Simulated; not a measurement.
The numbers below are computed, except where a source is named.
Minus the highest occupied eigenvalue as an estimate of the ionisation energy, Te20+ to Te39+. The LB94 potential has the -1/r tail that LDA and GGA lack but no energy functional. Code: a radial shooting solver on a logarithmic mesh with Libxc functionals. Model: scalar-relativistic Kohn-Sham, LB94 model potential, spin-polarised, spherical densities, finite nucleus; open shells are filled with parallel spins first (spin-orbit coupling, left out, can overturn this in heavy ions); Fermi nuclear charge, rms radius 4.7423 fm.

species      configuration     HOMO  -e(HOMO) (eV)  <r> (bohr)  IE, NIST (eV)       kind
Te20+    [Ar] 3d10 4s2 4p2    4p up         595.67       0.703            599     theory
Te21+    [Ar] 3d10 4s2 4p1    4p up         628.70       0.694            633     theory
Te22+        [Ar] 3d10 4s2       4s         720.80       0.666            709     theory
Te23+        [Ar] 3d10 4s1    4s up         756.62       0.660          746.1  semi-emp.
Te24+            [Ar] 3d10       3d         1299.9       0.288           1304     theory
Te25+             [Ar] 3d9  3d down         1375.2       0.284           1377     theory
Te26+             [Ar] 3d8  3d down         1452.0       0.280           1455     theory
Te27+             [Ar] 3d7  3d down         1530.0       0.277           1538     theory
Te28+             [Ar] 3d6  3d down         1609.3       0.273           1618     theory
Te29+             [Ar] 3d5    3d up         1707.1       0.269           1707     theory
Te30+             [Ar] 3d4    3d up         1790.6       0.266           1803     theory
Te31+             [Ar] 3d3    3d up         1875.4       0.263           1889     theory
Te32+             [Ar] 3d2    3d up         1961.5       0.260           1979     theory
Te33+             [Ar] 3d1    3d up         2048.8       0.257           2066     theory
Te34+                 [Ar]       3p         2325.6       0.287           2309     theory
Te35+         [Ne] 3s2 3p5  3p down         2404.9       0.285           2386     theory
Te36+         [Ne] 3s2 3p4  3p down         2484.8       0.282           2472     theory
Te37+         [Ne] 3s2 3p3    3p up         2578.0       0.281           2552     theory
Te38+         [Ne] 3s2 3p2    3p up         2660.0       0.278           2700     theory
Te39+         [Ne] 3s2 3p1    3p up         2742.6       0.276           2788     theory

Reference values: NIST Atomic Spectra Database (exp. = measured, semi-emp. = semi-empirical, theory = theoretical value adopted there). Open shells are spherical and high-spin; term and fine-structure splittings are not resolved. Spin-orbit splitting is averaged out at the scalar-relativistic level.

Cost: 20 timed runs behind this took 0.1 to 0.17 s of wall time each (median 0.12 s), on one thread (processor not recorded).
